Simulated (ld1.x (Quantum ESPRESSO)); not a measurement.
**Plane-wave convergence, RRKJ potential for iron**

ld1.x (Quantum ESPRESSO) 7.5 input, shortened:

```
&input
   title='Fe', zed=26., rel=1, dft='PZ', iswitch=3,
   config='[Ar] 3d7 4s1 4p0'
 /
 &inputp
   pseudotype=2, tm=.false., rho0=0.005, lloc=2,
   nlcc=.true.
 /
3
3S  1  0   2.00   0.00  1.10  1.10  0.0
3P  2  1   6.00   0.00  0.90  0.90  0.0
3D  3  2   7.00   0.00  1.00  1.00  0.0
 &test
   configts(1)='3s2 3p6 3d7 4s1 4p0'
 /
```

Occupied shells without a wave of their own: 4s. They enter only through the test configuration that unscreens the potential, and ld1.x also counts them in the model core charge.

The pseudo-atom Hamiltonian at the reference potential is diagonalised in spherical Bessel functions j_l(qr) that vanish at 20 bohr, with q² up to the cutoff. All-electron valence levels (Ry): 3s -6.5412, 4s -0.3290, 3p -4.0824, 4p -0.0709, 3d -0.2986.

Q: How do the lowest levels (Ry) of each channel move with the cutoff, and are there ghosts?

A:

```
cutoff (Ry)     s #1     s #2    s #3     p #1     p #2     d #1    f #1  Σ f·Δε (mRy)
          8  -5.5417  -0.2590  0.0173  -1.3753  -0.0081   0.0594  0.1111       20820.7
         25  -5.9800  -0.3162  0.0110  -3.5541  -0.0566   0.0586  0.1111        6808.8
         50  -6.3134  -0.3262  0.0101  -4.0368  -0.0698   0.0566  0.1111        3222.0
        100  -6.5333  -0.3317  0.0096  -4.0594  -0.0703  -0.1180  0.1111        1418.8
        180  -6.5412  -0.3321  0.0095  -4.0820  -0.0706  -0.2963  0.1111          18.6
        400  -6.5412  -0.3321  0.0095  -4.0825  -0.0706  -0.2986  0.1111           0.0
```

Result: no extra level below or beside the all-electron valence levels (s, p, d, f tested); 10 mRy is reached at 200 Ry and 1 mRy at 300 Ry.

ld1.x takes every shell without a wave as core, so the model core holds the 4s electrons as well and exchange and correlation see them twice. This cancels in the reference configuration, but the file is broken for other ones, and its errors say nothing about a proper core correction. Its largest configuration-test error is -773 meV.

The calculation behind this needed 1.4 s on one thread (processor not recorded).
